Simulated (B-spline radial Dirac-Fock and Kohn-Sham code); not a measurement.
**Core and valence levels of Es²⁴⁺**

System: the Es²⁴⁺ ion, [Xe] 4f14 5d7; nuclear rms radius 5.8505 fm (A = 252).

Input file task.json (cfg lists n, l and occupation; rrms is the nuclear radius in fm):

```json
{"items": [{
  "Z": 99,
  "q": 24,
  "cfg": [[1, 0, 2], [2, 0, 2], [2, 1, 6], [3, 0, 2], [3, 1, 6], [3, 2, 10], [4, 0, 2], [4, 1, 6], [4, 2, 10], [4, 3, 14], [5, 0, 2], [5, 1, 6], [5, 2, 7]],
  "A": 252,
  "rrms": 5.8505,
  "do": ["binding"]
}]}
```

Command: `python xray_run.py task.json out`

Calculated with a B-spline atomic structure program, using Dirac-Fock (average of configuration) total-energy differences with a finite nucleus, the Breit interaction including its frequency dependence, and self-energy and vacuum-polarisation corrections. Correlation and solid-state effects are left out. Energies are counted from the vacuum level. Subshells whose hole state is unreliable or did not converge are left out.

All terms are in eV, carry their sign (relaxation lowers the binding energy) and add up to the binding energy; ⟨r⟩ is the mean radius of the orbital in the initial state.

```
subshell  −ε (Koopmans)  relaxation    Gaunt  retardation  self-energy  vacuum polarisation  binding energy  ⟨r⟩ (bohr)
       K       140071.1     -100.10  -689.74        67.27      -463.38               129.66        139014.9       0.012
      L1        27608.1      -55.17   -87.69         7.06       -79.89                21.86         27414.3       0.050
      L2        26688.4      -61.59  -146.55        13.03       -10.18                 3.38         26486.5       0.040
      L3        21133.9      -53.87   -88.99        22.11        -7.47                -0.61         21005.0       0.052
      M1         7664.7      -27.09   -18.19         1.54       -18.81                 5.19          7607.3       0.131
      M2         7244.5      -28.86   -29.94         2.14        -2.91                 0.90          7185.8       0.123
      M3         5927.2      -24.77   -17.72         4.63        -2.06                -0.19          5887.0       0.143
      M5         5024.5      -27.38    -9.53         1.49         0.47                -0.20          4989.3       0.129
      N1         2509.4       -8.76    -4.60         0.41        -5.19                 1.44          2492.7       0.283
      N2         2314.1       -9.01    -7.54         0.53        -0.72                 0.24          2297.6       0.280
      N3         1951.4       -7.17    -4.11         1.19        -0.49                -0.07          1940.7       0.317
      N5         1578.4       -7.16    -1.62         0.28         0.17                -0.06          1570.0       0.321
      N6         1174.0       -8.16    -0.33        -0.06         0.31                -0.05          1165.7       0.303
      N7         1156.1       -7.87     0.12        -0.05         0.24                -0.05          1148.5       0.308
      O1         1009.1       -1.45    -1.32         0.12        -1.49                 0.42          1005.4       0.564
      O2          922.8       -1.43    -2.05         0.14        -0.19                 0.07           919.4       0.577
      O3          820.2       -1.06    -1.11         0.34        -0.13                -0.02           818.2       0.639
    O4,5          680.2       -0.90    -0.47         0.07         0.07                -0.02           678.9       0.690
```

For the deepest level, K (1s), the Breit terms make up -0.448 % of the binding energy, QED -0.240 % and orbital relaxation -0.072 %.

Spin-orbit splittings: 2p 5481.4 eV, 3p 1298.8 eV, 4p 356.9 eV, 4f 17.25 eV, 5p 101.1 eV.

Going to the tabulated ground configuration of the next ion removes an electron from O4,5 (5d), computed at 678.9 eV. NIST lists 672 ± 4 eV as the ionisation energy of this species (theoretical), -6.93 eV from the computed value. Where a p, d or f shell is open in either ion the computed value averages over both j values and all terms, while the table refers to the lowest levels; that difference holds spin-orbit splitting (largest in heavy or highly charged ions), term energies where several electrons share open shells, and correlation, and it can reach 10 % or more.
